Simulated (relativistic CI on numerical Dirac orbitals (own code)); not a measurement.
Method of calculation: Dirac-Coulomb-Breit CI, KLI orbitals optimised for each configuration, model QED (radiative potential, 1s self-energy scaled to tabulated hydrogen-like ionisation energies), unscaled Slater integrals (own radial code, finite nucleus).

CI space (outside the closed core [Ar]): 3d¹⁰4s, 3d¹⁰4p, 3d¹⁰4d, 3d¹⁰4f, 3d¹⁰5s, 3d¹⁰5p, 3d¹⁰5d, 3d¹⁰5f, 3d¹⁰5g, 3d⁹4s², 3d¹⁰6s, 3d¹⁰6p, 3d¹⁰6d, 3d¹⁰6f, 3d⁹4s4p, 3d¹⁰7s, 3d⁹4s4d, 3d¹⁰8s, 3d⁹4s4f, 3d⁹4s5s, 3d⁹4s5p, 3d⁹4s5d, 3d⁹4s5f. Double excitations out of closed p, d and f shells are left out; levels of such configurations are missing from the list, as are those of other unlisted configurations, and high levels can miss mixing partners.

At this charge energies of transitions that change n are usually good to better than 1 %, and those within a shell (Δn = 0) to a few per cent.

Outline of the computed level scheme of Pa LXIII. Lowest level of each configuration: 3d¹⁰4s ²S1/2 at 0.00 eV; 3d¹⁰4p ²P°1/2 at 143.41 eV; 3d¹⁰4d ²D3/2 at 656.64 eV; 3d¹⁰4f ²F°5/2 at 938.04 eV; 3d¹⁰5s ²S1/2 at 1769.13 eV; 3d¹⁰5p ²P°1/2 at 1839.58 eV; 3d¹⁰5d ²D3/2 at 2085.15 eV; 3d¹⁰5f ²F°5/2 at 2213.87 eV; 3d¹⁰5g ²G7/2 at 2277.67 eV.

Some strong electric-dipole decays among the lowest 16 levels: 3d¹⁰5g ²G9/2 → 3d¹⁰4f ²F°7/2 (7.4e+13 s⁻¹); 3d¹⁰5g ²G7/2 → 3d¹⁰4f ²F°5/2 (7.2e+13 s⁻¹); 3d¹⁰5f ²F°7/2 → 3d¹⁰4d ²D5/2 (4.2e+13 s⁻¹); 3d¹⁰5f ²F°5/2 → 3d¹⁰4d ²D3/2 (3.8e+13 s⁻¹); 3d¹⁰5s ²S1/2 → 3d¹⁰4p ²P°3/2 (2.5e+13 s⁻¹); 3d¹⁰5d ²D5/2 → 3d¹⁰4p ²P°3/2 (2.1e+13 s⁻¹); 3d¹⁰5p ²P°1/2 → 3d¹⁰4s ²S1/2 (1.7e+13 s⁻¹); 3d¹⁰5p ²P°1/2 → 3d¹⁰4d ²D3/2 (1.3e+13 s⁻¹).

LS names give the leading component of a level, which can be under half, so a name can repeat, a term be missing and a line seem to break the LS rules.

The run behind this took 1.2 s (wall time) on one thread of Arm Neoverse V2. The host was shared with other jobs.
